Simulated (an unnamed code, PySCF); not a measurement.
Energy difference 2 R1 + R2 + R3 + 2 R4 → 5 P1 + P2, each structure at its B3LYP-D3(BJ)/def2-SVP stationary point, reached from a drawn start (curvature not checked).
R1, CH4 (SMILES C) (charge 0, multiplicity 1):
```xyz
5

C      0.000     0.000     0.000
H      0.635     0.635     0.635
H     -0.635    -0.635     0.635
H      0.635    -0.635    -0.635
H     -0.635     0.635    -0.635
```
P1, H2 (SMILES [H][H]) (charge 0, multiplicity 1):
```xyz
2

H      0.0000     0.0000     0.3804
H      0.0000     0.0000    -0.3804
```
R2: H2O (SMILES O), charge 0, multiplicity 1.
R3, HF (SMILES F) (charge 0, multiplicity 1):
```xyz
2

F      0.0000     0.0000     0.4624
H      0.0000     0.0000    -0.4624
```
R4: SiH4 (SMILES [SiH4]), charge 0, multiplicity 1.
P2, C2H9FOSi2 (SMILES C[Si](C)(F)O[SiH3]) (charge 0, multiplicity 1):
| atom | x (Å) | y (Å) | z (Å) |
|---|---|---|---|
| Si | -0.5481 | 0.2808 | -0.2059 |
| O | 1.0970 | 0.1427 | -0.0870 |
| Si | 2.4441 | -0.6456 | -0.6558 |
| F | -0.9056 | 0.3730 | -1.7992 |
| C | -1.3758 | -1.2480 | 0.4610 |
| C | -1.0771 | 1.8657 | 0.6064 |
| H | 2.9381 | 0.0016 | -1.9031 |
| H | 3.5020 | -0.5766 | 0.3887 |
| H | 2.1288 | -2.0771 | -0.9405 |
| H | -1.0347 | -2.1440 | -0.0821 |
| H | -1.1418 | -1.3870 | 1.5287 |
| H | -2.4708 | -1.1838 | 0.3563 |
| H | -0.5689 | 2.7257 | 0.1425 |
| H | -2.1644 | 2.0153 | 0.5117 |
| H | -0.8231 | 1.8574 | 1.6784 |

P less R. No zero-point or thermal terms. One arrangement of each flexible species, with no search for the lowest.

Frozen-core correlation throughout.

Programs: unnamed code (Gaussian basis) for Hartree–Fock, density functionals and correlated methods; PySCF for the D3/D4 terms. All values are computed, each at the level named.

```
level                   reaction energy (kcal/mol)
----------------------  --------------------------
HF/cc-pV(D+d)Z                              -32.91
HF/cc-pV(Q+d)Z                              -47.83
SVWN5/def2-TZVPP                            -56.57
PBE/def2-TZVPP                              -51.09
BLYP-D3(BJ)/def2-TZVPP                      -59.98
PBE0/def2-TZVPP                             -49.85
PBE0-D3(BJ)/def2-TZVPP                           …
wB97X-V/def2-TZVPP                               …
MP2/cc-pV(Q+d)Z                                  …
```

Problem. Fill in the missing entries.

Solution. 
- PBE0-D3(BJ)/def2-TZVPP, reaction energy (kcal/mol): -53.58
- wB97X-V/def2-TZVPP, reaction energy (kcal/mol): -58.06
- MP2/cc-pV(Q+d)Z, reaction energy (kcal/mol): -66.28

The unnamed code is an electronic-structure program.
